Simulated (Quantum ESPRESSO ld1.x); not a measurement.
Values are calculated unless marked as measured or tabulated.
Species: Ta33+. Configuration: [Kr] 4d4.

Code: ld1.x of Quantum ESPRESSO 7.5. Model: Dirac Kohn-Sham, LDA (Slater exchange, Perdew-Zunger correlation), spin-unpolarised, spherical densities, point nucleus; open shells fill j = l - 1/2 first.

Energy parts (hartree):
part                     energy
total                 -15022.93
kinetic                16944.44
electron-nucleus      -35461.61
Hartree                 3749.71
exchange-correlation    -255.46

Orbitals (lengths in bohr, moments of r in powers of bohr):
orbital,occ.,eigenvalue (hartree),<1/r>,<r^4>,small-component weight
1s1/2,2,-2518.45,85.41,6.218e-07,7.55e-02
2s1/2,2,-472.504,20.74,0.00009344,1.71e-02
2p1/2,2,-453.800,20.71,0.00005642,1.71e-02
2p3/2,4,-407.177,17.49,0.00008119,1.55e-02
3s1/2,2,-144.502,7.672,0.003344,5.69e-03
3p1/2,2,-136.287,7.588,0.002943,5.63e-03
3p3/2,4,-126.064,6.763,0.003816,5.18e-03
3d3/2,4,-112.314,6.648,0.002562,5.05e-03
3d5/2,6,-110.078,6.452,0.002771,4.92e-03
4s1/2,2,-62.1031,3.556,0.05530,2.28e-03
4p1/2,2,-58.6190,3.480,0.05612,2.22e-03
4p3/2,4,-55.5822,3.206,0.06839,2.08e-03
4d3/2,4,-49.9024,3.080,0.06754,1.95e-03
4d5/2,0,-49.2601,3.017,0.07126,1.92e-03
5s1/2,0,-34.1802,1.992,0.4965,1.15e-03
5p1/2,0,-32.5690,1.948,0.5286,1.12e-03
5p3/2,0,-31.3273,1.835,0.6151,1.07e-03

The highest occupied level is 4d3/2 at -1357.9 eV. Summed over all electrons, <r^2> = 3.357 bohr^2, which gives a Langevin (diamagnetic) susceptibility term of -2.66 x 10^-6 cm^3/mol. For comparison, the ionisation energy in NIST's Atomic Spectra Database is 1382 eV (theoretical). In exact Kohn-Sham theory the highest level is minus the ionisation energy, but local and semilocal functionals leave it too shallow, through self-interaction and a potential that decays too fast; potentials with the right tail come closer.

Beside tabulated values, note that spin-unpolarised runs miss the spin-polarisation part of the exchange energy of open shells.

Timing: the calculation behind this needed 0.69 s (wall time) on one thread (processor not recorded).
